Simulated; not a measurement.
Computed with an electronic-structure code on PBE0-D4/def2-TZVP structures; ΔE is electronic, products minus reactants. CCSD(T)/CBS adds triple-zeta CCSD(T) − MP2 to the extrapolated MP2 energy (def2 sets, frozen cores). This one scheme is used for every species. Functionals use def2-TZVPP. HSE06 is defined as in plane-wave codes. For As outer-core shells are correlated without core-valence functions, which leaves a few kJ/mol of doubt a bond. Scalar relativity is left out up to krypton. One conformer a species, not always the lowest.

`[SiH3]CBC=S` + `[AsH3]` → `[SiH3]CB[AsH2]` + `C=S`  (ligand exchange at a B–C bond)

```csv
level,ΔE (kcal/mol),difference from CCSD(T)/CBS
PBE-QIDH,0.1,0.5
r2SCAN,2.4,2.8
r2SCANh,1.9,2.3
HSE06,1.0,1.4
BHLYP,0.2,0.6
MP2/def2-SVP,1.5,1.9
CCSD/def2-TZVPP,-1.2,-0.8
CCSD(T)/def2-TZVPP,-0.5,-0.1
HF/def2-QZVPP,-1.4,-1.0
MP2/def2-QZVPP,-0.5,-0.1
CCSD(T)/CBS,-0.4,0
```

Task: What do rigid-rotor, harmonic-oscillator terms from PBE0-D4/def2-TZVP frequencies (298.15 K, 1 bar) make of the CCSD(T)/CBS value? (Estimate.)

Result: The calculation gave: ΔZPE = +1.5 kcal/mol, ΔH = +1.0 kcal/mol, ΔS = 9 J/(mol·K), ΔG = +0.3 kcal/mol. Modes under 50 cm⁻¹ make the entropy rough.

Largest T1 diagnostic among the species: 0.017.

From PBE to PBE0 (25 % exact exchange), in def2-TZVPP and without D4, ΔE moves by −1.3 kcal/mol. Leaving LDA and LC-ωPBE aside and taking each functional with its dispersion term where it has one, the values, not all of them listed here, spread over 2.8 kcal/mol, from PBE-QIDH to B97M-V. LDA lies +2.4 kcal/mol from PBE without D4. In def2-TZVPP, CCSD(T) changes the Hartree–Fock value by +1.0 kcal/mol (the triples alone add +0.6 kcal/mol) and MP2 changes it by +1.0 kcal/mol.

CCSD(T)/CBS has its own doubt, a few kJ/mol and more with outer-core shells, so smaller differences from it don't rank the levels.

Wall-clock times of runs on species here (4 to 12 atoms): PBE0-D4/def2-TZVPP single point (4 runs), 0.35 to 2.2 s each on 2 to 4 threads; B97M-V/def2-TZVPP single point (4 runs), 1 to 6.5 s each on 2 to 4 threads; MP2/def2-QZVPP single point (2 runs), 19 to 22 s each on 4 threads; CCSD(T)/def2-QZVPP single point (2 runs), 19 s to 2.5 min each on 2 threads. They ran on Arm Neoverse V1 or Intel Xeon 6975P-C (where recorded). Some hosts were shared, and the program was a development build.
